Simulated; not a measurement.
Reactions of C₂H₆AlFO, SMILES `[CH3][Al]([OH])[CH2]F`.

Program: an electronic-structure code. Geometries: PBE0-D4/def2-TZVP. ΔE: electronic, gas phase. CBS: MP2 limit from def2 TZ/QZ plus the TZ coupled-cluster correction, frozen cores. This one scheme is used for every species. DFT in def2-TZVPP. B3LYP here is the variant with VWN-RPA as its local correlation; programs differ in this. For Ge outer-core shells are correlated without core-valence functions, which leaves a few kJ/mol of doubt a bond. Scalar relativity is left out up to krypton. Each species was taken in one conformer, which may not be the lowest.

| reaction | CCSD(T)/CBS(def2) (kJ/mol) |
| --- | --- |
| `[CH3][Al]([OH])[CH2]F` + `BN[SiH3]` → `BN(C)[SiH3]` + `[OH][AlH][CH2]F` | 79 |
| `[CH3][Al]([OH])[CH2]F` + NH₃ → `[CH3][Al]([NH2])[OH]` + `CF` | ? |
| `[CH3][Al]([OH])[CH2]F` + `[OH][GeH2][F]` → `[CH3][Al]([F])[CH2]F` + `[OH][GeH2][OH]` | -18 |
| `[CH3][Al]([OH])[CH2]F` + `[AlH3]` → `[CH3][AlH][OH]` + `F[CH2][AlH2]` | 1 |
| `[CH3][Al]([OH])[CH2]F` + `O=C/C=C\O` → `[CH3][Al-]1([OH])[O]C=CC=[O+]1` + `CF` | -279 |

**Question.** Fill in the missing values. (An estimate is asked.)

**Answer.** The program gave: `[CH3][Al]([OH])[CH2]F` + NH₃ → `[CH3][Al]([NH2])[OH]` + `CF`: -114.8 kJ/mol.

Largest T1 diagnostic: 0.018, for `O=C/C=C\O`.

Wall-clock times of runs on species here: PBE0-D4/def2-TZVP vibrational analysis (13 runs), 6 s to 3.8 min each. They ran on 2 to 4 threads of various AMD EPYC and Arm Neoverse processors (where recorded), plus one NVIDIA H100 GPU for one of the runs. Some shared hosts and GPUs; development build.
